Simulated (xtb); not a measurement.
xtb input (GFN2-xTB):

```bash
xtb mol.xyz --gfn 2 --sp --chrg 1 --uhf 0
```
mol.xyz:
```
5

O      1.12597235     0.31349809    -0.45928207
B      0.00766325    -0.00083978     0.02086262
O     -1.16366227    -0.30936783     0.35667418
H      2.03405412    -0.00587611    -0.34018973
H     -1.77085104    -0.02296707     1.05673972
```

Output:

```
           -------------------------------------------------
          |                Calculation Setup                |
           -------------------------------------------------

           -------------------------------------------------
          |                 G F N 2 - x T B                 |
           -------------------------------------------------

        Reference                      10.1021/acs.jctc.8b01176
      * Hamiltonian:
        H0-scaling (s, p, d)           1.850000    2.230000    2.230000
        zeta-weighting                 0.500000
      * Dispersion:
        s8                             2.700000
        a1                             0.520000
        a2                             5.000000
        s9                             5.000000
      * Repulsion:
        kExp                           1.500000    1.000000
        rExp                           1.000000
      * Coulomb:
        alpha                          2.000000
        third order                    shell-resolved
        anisotropic                    true
        a3                             3.000000
        a5                             4.000000
        cn-shift                       1.200000
        cn-exp                         4.000000
        max-rad                        5.000000

          ...................................................
          :                      SETUP                      :
          :.................................................:
          :  # basis functions                  14          :
          :  # atomic orbitals                  14          :
          :  # shells                            8          :
          :  # electrons                        16          :
          :  max. iterations                   250          :
          :  Hamiltonian                  GFN2-xTB          :
          :  restarted?                      false          :
          :  GBSA solvation                  false          :
          :  PC potential                    false          :
          :  electronic temp.          300.0000000     K    :
          :  accuracy                    1.0000000          :
          :  -> integral cutoff          0.2500000E+02      :
          :  -> integral neglect         0.1000000E-07      :
          :  -> SCF convergence          0.1000000E-05 Eh   :
          :  -> wf. convergence          0.1000000E-03 e    :
          :  Broyden damping             0.4000000          :
          :  net charge                          1          :
          :  unpaired electrons                  0          :
          ...................................................

 iter      E             dE          RMSdq      gap      omega  full diag
   1    -10.0720664 -0.100721E+02  0.985E+00    8.48       0.0  T
   2    -10.0823017 -0.102354E-01  0.560E+00    8.69       1.0  T
   3    -10.0783027  0.399903E-02  0.150E+00    8.29       1.0  T
   4    -10.0865229 -0.822021E-02  0.963E-01    8.51       1.0  T
   5    -10.0834449  0.307806E-02  0.106E+00    9.22       1.0  T
   6    -10.0902993 -0.685448E-02  0.851E-02    8.79       1.0  T
   7    -10.0902408  0.585124E-04  0.105E-01    8.76       1.0  T
   8    -10.0902966 -0.557321E-04  0.340E-02    8.81       1.3  T
   9    -10.0903031 -0.653391E-05  0.143E-02    8.80       3.1  T
  10    -10.0903045 -0.142106E-05  0.466E-04    8.80      96.0  T
  11    -10.0903045 -0.577170E-09  0.143E-04    8.80     313.0  T
  12    -10.0903045 -0.863327E-10  0.281E-05    8.80    1588.7  T

   *** convergence criteria satisfied after 12 iterations ***

         #    Occupation            Energy/Eh            Energy/eV
      -------------------------------------------------------------
         1        2.0000           -0.9820928             -26.7241
         2        2.0000           -0.9781493             -26.6168
         3        2.0000           -0.9007578             -24.5109
         4        2.0000           -0.8768182             -23.8594
         5        2.0000           -0.8284480             -22.5432
         6        2.0000           -0.8181064             -22.2618
         7        2.0000           -0.7698480             -20.9486
         8        2.0000           -0.7654995             -20.8303 (HOMO)
         9                         -0.4422765             -12.0350 (LUMO)
        10                         -0.4407294             -11.9929
        11                         -0.2769393              -7.5359
        12                         -0.1098740              -2.9898
        13                          0.1130258               3.0756
        14                          0.9536449              25.9500
      -------------------------------------------------------------
                  HL-Gap            0.3232230 Eh            8.7953 eV
             Fermi-level           -0.6038880 Eh          -16.4326 eV

 SCC (total)                   0 d,  0 h,  0 min,  0.002 sec
 SCC setup                      ...        0 min,  0.000 sec (  4.710%)
 Dispersion                     ...        0 min,  0.000 sec (  1.596%)
 classical contributions        ...        0 min,  0.000 sec (  0.840%)
 integral evaluation            ...        0 min,  0.000 sec ( 13.118%)
 iterations                     ...        0 min,  0.001 sec ( 56.841%)
 molecular gradient             ...        0 min,  0.000 sec ( 18.788%)
 printout                       ...        0 min,  0.000 sec (  3.401%)

         :::::::::::::::::::::::::::::::::::::::::::::::::::::
         ::                     SUMMARY                     ::
         :::::::::::::::::::::::::::::::::::::::::::::::::::::
         :: total energy              -9.996439562791 Eh    ::
         :: gradient norm              0.047448647165 Eh/a0 ::
         :: HOMO-LUMO gap              8.795345364847 eV    ::
         ::.................................................::
         :: SCC energy               -10.090304609788 Eh    ::
         :: -> isotropic ES            0.168107571048 Eh    ::
         :: -> anisotropic ES         -0.005706920874 Eh    ::
         :: -> anisotropic XC         -0.000661476718 Eh    ::
         :: -> dispersion             -0.000886708177 Eh    ::
         :: repulsion energy           0.093865046997 Eh    ::
         :: add. restraining           0.000000000000 Eh    ::
         :: total charge               1.000000000000 e     ::
         :::::::::::::::::::::::::::::::::::::::::::::::::::::

           -------------------------------------------------
          |                Property Printout                |
           -------------------------------------------------

    * Orbital Energies and Occupations

         #    Occupation            Energy/Eh            Energy/eV
      -------------------------------------------------------------
         1        2.0000           -0.9820928             -26.7241
         2        2.0000           -0.9781493             -26.6168
         3        2.0000           -0.9007578             -24.5109
         4        2.0000           -0.8768182             -23.8594
         5        2.0000           -0.8284480             -22.5432
         6        2.0000           -0.8181064             -22.2618
         7        2.0000           -0.7698480             -20.9486
         8        2.0000           -0.7654995             -20.8303 (HOMO)
         9                         -0.4422765             -12.0350 (LUMO)
        10                         -0.4407294             -11.9929
        11                         -0.2769393              -7.5359
        12                         -0.1098740              -2.9898
        13                          0.1130258               3.0756
        14                          0.9536449              25.9500
Note: The following floating-point exceptions are signalling: IEEE_UNDERFLOW_FLAG IEEE_DENORMAL
normal termination of xtb
      -------------------------------------------------------------
                  HL-Gap            0.3232230 Eh            8.7953 eV
             Fermi-level           -0.6038880 Eh          -16.4326 eV

     #   Z          covCN         q      C6AA      α(0)
     1   8 O        1.593    -0.220    17.707     5.679
     2   5 B        1.578     0.552    30.656    11.668
     3   8 O        1.593    -0.220    17.707     5.679
     4   1 H        0.804     0.444     0.411     1.007
     5   1 H        0.804     0.444     0.411     1.007

 Mol. C6AA /au·bohr⁶  :        225.003917
 Mol. C8AA /au·bohr⁸  :       5767.915448
 Mol. α(0) /au        :         25.040076

Wiberg/Mayer (AO) data.
largest (>0.10) Wiberg bond orders for each atom

 ---------------------------------------------------------------------------
     #   Z sym  total        # sym  WBO       # sym  WBO       # sym  WBO
 ---------------------------------------------------------------------------
     1   8 O    2.575 --     2 B    1.664     4 H    0.770     3 O    0.125
     2   5 B    3.362 --     3 O    1.664     1 O    1.664
     3   8 O    2.575 --     2 B    1.664     5 H    0.770     1 O    0.125
     4   1 H    0.803 --     1 O    0.770
     5   1 H    0.803 --     3 O    0.770
 ---------------------------------------------------------------------------

Topologies differ in total number of bonds
Writing topology from bond orders to xtbtopo.mol

molecular dipole:
                 x           y           z       tot (Debye)
 q only:        0.245      -0.027       0.666
   full:        0.298      -0.033       0.812       2.200
molecular quadrupole (traceless):
                xx          xy          yy          xz          yz          zz
 q only:        8.705      -0.774      -5.734      -4.998       0.247      -2.971
  q+dip:        9.809      -1.395      -6.568      -5.613       0.462      -3.240
   full:        8.723      -1.883      -5.967      -4.972       0.637      -2.756

           -------------------------------------------------
          | TOTAL ENERGY               -9.996439562791 Eh   |
          | GRADIENT NORM               0.047448647165 Eh/α |
          | HOMO-LUMO GAP               8.795345364847 eV   |
           -------------------------------------------------

------------------------------------------------------------------------
------------------------------------------------------------------------
 total:
 SCF:
```
